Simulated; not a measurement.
Reaction (ligand exchange at a Zn–N bond): `[NH2][Zn][Br]` + H–F → `[F][Zn][Br]` + NH₃

Program: an electronic-structure code. Geometries: PBE0-D4/def2-TZVP. ΔE: electronic, gas phase. CBS: MP2 limit from def2 TZ/QZ plus the TZ coupled-cluster correction, frozen cores. This one scheme is used for every species. Functionals use def2-TZVPP. B3LYP here is the variant with VWN-RPA as its local correlation; programs differ in this. HSE06 is defined as in plane-wave codes. For Br outer-core shells are correlated without core-valence functions, which leaves a few kJ/mol of doubt a bond. Scalar relativity is left out up to krypton. One conformer a species, not always the lowest.

`[NH2][Zn][Br]`:

Cartesian coordinates in Å:
```
N 0.608 0.792 -0.090
Zn -0.339 -0.756 -0.046
Br -1.370 -2.734 -0.086
H 0.173 1.560 -0.582
H 0.928 1.138 0.804
```

H–F:

Z-matrix (Å, degrees):
```
F
H 1 0.920
```

`[F][Zn][Br]`:

```xyz
3

F    -0.546    0.061   -1.817
Zn   -0.045    0.005   -0.149
Br    0.591   -0.066    1.966
```

NH₃:

Z-matrix (Å, degrees):
```
N
H 1 1.013
H 1 1.013 2 107.1
H 1 1.013 2 107.1 3 -114.5
```

Task: Is it downhill or uphill in electronic energy at CCSD(T)/CBS, and by how much? (Best estimate.)

Result: the program gave: Downhill: ΔE = -0.53 eV.

Task: What do these levels give: PBE-D4, revPBE-D4, PBE0-D4, CAM-B3LYP-D4, ωB97M-V, B2PLYP, PBE0, B3LYP, HSE06, LC-ωPBE, SCS-MP2/def2-TZVPP, HF/CBS(def2)? (Estimate.)

Result: The calculation gave: PBE-D4 -0.49, revPBE-D4 -0.50, PBE0-D4 -0.49, CAM-B3LYP-D4 -0.56, ωB97M-V -0.53, B2PLYP -0.54, PBE0 -0.51, B3LYP -0.58, HSE06 -0.51, LC-ωPBE -0.55, SCS-MP2/def2-TZVPP -0.49, HF/CBS(def2) -0.80 eV.

Task: What do rigid-rotor, harmonic-oscillator terms from PBE0-D4/def2-TZVP frequencies (298.15 K, 1 bar) make of the CCSD(T)/CBS value? (Estimate.)

Result: The calculation gave: ΔZPE = +0.06 eV, ΔH = -0.48 eV, ΔS = -7 J/(mol·K), ΔG = -0.46 eV.

Largest T1 diagnostic among the species: 0.014.

In def2-TZVPP, CCSD(T) changes the Hartree–Fock value by +0.25 eV (the triples alone add +0.03 eV) and MP2 by +0.32 eV. At CCSD(T), def2-SVP lies −0.14 eV from the extrapolated value and def2-TZVPP +0.05 eV. Leaving LDA and LC-ωPBE aside and taking each functional with its dispersion term where it has one, the values, not all of them listed here, spread over 0.15 eV, from B97M-V to PBE-QIDH. LDA lies +0.14 eV from PBE without D4.

Wall-clock times of runs on species here (2 to 5 atoms): CCSD(T)/def2-SVP single point (2 runs), 0.15 to 0.51 s each on 2 threads; PBE0-D4/def2-TZVPP single point (4 runs), 0.15 to 3.4 s each on 2 to 4 threads; PBE-D4/def2-TZVPP single point (4 runs), 0.2 to 2.9 s each on 2 to 4 threads; CAM-B3LYP-D4/def2-TZVPP single point (4 runs), 0.2 to 3.9 s each on 2 to 4 threads; wB97M-V/def2-TZVPP single point (4 runs), 0.55 to 13 s each on 2 to 4 threads; PBE0-D4/def2-TZVP vibrational analysis (4 runs), 1.2 to 88 s each on 2 to 4 threads. They ran on AMD EPYC 7R13 or Arm Neoverse V1 (where recorded). Some hosts were shared with other jobs. The program was a development build.
